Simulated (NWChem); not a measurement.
AlH$_{5}$SO$_{3}$; SMILES of its parts S.[OH][Al]([OH])[OH]

```xyz
10

Al    -0.0298     0.6668     0.0450
O      1.6351     0.8315     0.4993
H      2.2216     1.3549    -0.0692
O     -0.5650     1.5524    -1.3357
H     -1.5075     1.5996    -1.5564
O     -1.1138     0.2210     1.3577
H     -1.1218     0.7429     2.1765
S      0.0292    -1.8695    -0.3923
H      1.2703    -1.7220     0.1581
H     -0.5931    -1.5719     0.8123
```
Atoms are numbered in this order, from 1.

Program: NWChem. Pople sets run with spherical d functions. Medium grid unless said otherwise, to which SCAN and Minnesota functionals are sensitive. Geometry: optimised at PBE-D3(BJ)/def2-SVP.

### Question
Order these by “highest occupied level (eV)”, lowest first: LRC-wPBEh/6-31G*; KT2/6-31G*; B3LYP/6-31G*.

### Answer
LRC-wPBEh/6-31G* (-9.88), B3LYP/6-31G* (-7.66), KT2/6-31G* (-6.38)
